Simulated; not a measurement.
Zn IV, configuration [Ar] 3d9 (the NIST ground configuration). All-electron calculation, Dirac Kohn-Sham, B86b exchange with PBE correlation, spin-unpolarised, spherical densities, finite nucleus; open shells fill j = l - 1/2 first; Fermi nuclear charge, rms radius 3.9283 fm. Program: a radial shooting solver on a logarithmic mesh with Libxc functionals.

Radial electron density D(r) = 4 pi r^2 rho(r):

r (bohr),D(r) (e/bohr)
0.00189,0.8631
0.002403,1.337
0.003055,2.053
0.003852,3.078
0.004897,4.618
0.006225,6.812
0.007914,9.833
0.01006,13.81
0.01279,18.75
0.01613,24.17
0.0205,29.80
0.02607,34.39
0.03314,36.68
0.04212,35.89
0.05355,32.71
0.06808,29.70
0.08585,30.04
0.1091,34.88
0.1387,40.75
0.1764,41.22
0.2242,33.53
0.285,23.33
0.3595,19.29
0.457,22.16
0.5809,24.45
0.7385,20.47
0.9388,12.65
1.193,5.952
1.505,2.294
1.913,0.6802
2.432,0.1480
3.092,0.02025

D(r) has 3 maxima, at r = 0.0350, 0.159, 0.567 bohr, and minima at 0.0755, 0.359 bohr, inside which lie 2.11, 10.91 electrons.

Run time: the calculation behind this took 0.08 s (wall time) on one thread (processor not recorded).
